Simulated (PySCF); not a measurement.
Computed with PBE0-D4/def2-TZVP // PBE0-D4/def2-SVP (PySCF 2.14.0). Gas-phase values, no solvent. One relaxed conformer stands for a flexible species; it need not be the lowest. Excitations are Tamm–Dancoff values on a coarser integration grid. The basis has no diffuse functions, so Rydberg states are missing or too high.

Reference species: [In(F)3(NH3)] (neutral, multiplicity 1).

```yaml
HOMO: -10.03 eV
T1 excitation (TDA): 6.07 eV
LUMO: -1.84 eV
```

Changed species: [In(F)3(CH3OH)] (adduct with CH3OH; the reference has adduct with NH3).

### Question
What does the change do to the HOMO, T1 excitation (TDA) and LUMO?

### Answer
the HOMO drops by 0.02 eV, to -10.05 eV; the T1 excitation (TDA) falls by 0.20 eV, to 5.87 eV; the LUMO falls by 0.50 eV, to -2.34 eV.
